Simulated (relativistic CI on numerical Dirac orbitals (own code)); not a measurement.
**Level scheme of Fr86+**

Computed by Dirac equation for one electron, model QED (radiative potential, 1s self-energy scaled to tabulated hydrogen-like ionisation energies) (own radial code, finite nucleus).

CI space: 1s, 2s, 2p, 3s, 3p, 3d, 4s, 4p, 4d, 4f, 5s, 5p, 5d, 5f, 5g, 6s, 6p, 6d. Levels of other configurations are missing.

The lowest level is 1s ²S1/2, with 100 % of that term; Hund's rules for 1s give ²S with J = 1/2, in agreement.

| No. | Configuration | Term | J | E (10³ cm⁻¹) | % | Landé g | Lifetime (s) |
| --- | --- | --- | --- | --- | --- | --- | --- |
| 1 | 1s | ²S | 1/2 | 0 | 100 | 1.700 |  |
| 2 | 2p | ²P° | 1/2 | 693177 | 100 | 0.588 | 2.66e-17 |
| 3 | 2s | ²S | 1/2 | 693604 | 100 | 1.924 |  |
| 4 | 2p | ²P° | 3/2 | 721360 | 100 | 1.279 | 3.11e-17 |
| 5 | 3p | ²P° | 1/2 | 830499 | 100 | 0.632 | 9.65e-17 |
| 6 | 3s | ²S | 1/2 | 830626 | 100 | 1.969 | 1.24e-15 |
| 7 | 3d | ²D | 3/2 | 838885 | 100 | 0.775 | 2.22e-16 |
| 8 | 3p | ²P° | 3/2 | 838905 | 100 | 1.309 | 9.82e-17 |
| 9 | 3d | ²D | 5/2 | 841112 | 100 | 1.177 | 2.60e-16 |
| 10 | 4p | ²P° | 1/2 | 877314 | 100 | 0.647 | 2.35e-16 |
| 11 | 4s | ²S | 1/2 | 877367 | 100 | 1.984 | 1.92e-15 |
| 12 | 4d | ²D | 3/2 | 880814 | 100 | 0.786 | 5.01e-16 |
| 13 | 4p | ²P° | 3/2 | 880822 | 100 | 1.320 | 2.27e-16 |
| 14 | 4f | ²F° | 5/2 | 881759 | 100 | 0.844 | 1.17e-15 |
| 15 | 4d | ²D | 5/2 | 881761 | 100 | 1.187 | 5.91e-16 |
| 16 | 4f | ²F° | 7/2 | 882210 | 100 | 1.130 | 1.23e-15 |
| 17 | 5p | ²P° | 1/2 | 898470 | 100 | 0.654 | 4.64e-16 |
| 18 | 5s | ²S | 1/2 | 898496 | 100 | 1.991 | 3.14e-15 |
| 19 | 5d | ²D | 3/2 | 900242 | 100 | 0.791 | 9.52e-16 |
| 20 | 5p | ²P° | 3/2 | 900246 | 100 | 1.325 | 4.37e-16 |
| 21 | 5f | ²F° | 5/2 | 900726 | 100 | 0.848 | 2.23e-15 |
| 22 | 5d | ²D | 5/2 | 900727 | 100 | 1.192 | 1.13e-15 |
| 23 | 5g | ²G | 7/2 | 900958 | 100 | 0.880 | 3.93e-15 |
| 24 | 5f | ²F° | 7/2 | 900958 | 100 | 1.135 | 2.35e-15 |
| 25 | 5g | ²G | 9/2 | 901094 | 100 | 1.103 | 4.02e-15 |
| 26 | 6p | ²P° | 1/2 | 909754 | 100 | 0.658 | 8.09e-16 |
| 27 | 6s | ²S | 1/2 | 909769 | 100 | 1.994 | 4.94e-15 |
| 28 | 6d | ²D | 3/2 | 910770 | 100 | 0.793 | 1.62e-15 |
| 29 | 6p | ²P° | 3/2 | 910773 | 100 | 1.328 | 7.49e-16 |
| 30 | 6d | ²D | 5/2 | 911051 | 100 | 1.195 | 1.92e-15 |

Energies count from the lowest computed level; ° marks odd parity; lifetimes are radiative, by E1, M1, E2, M2 decay to levels of this space only; some are left blank where a channel outside the calculation adds to the decay or the decay crosses a small, uncertain gap.

Timing: a run of the calculation behind this took 1.3 s of wall time on one thread (processor not recorded).
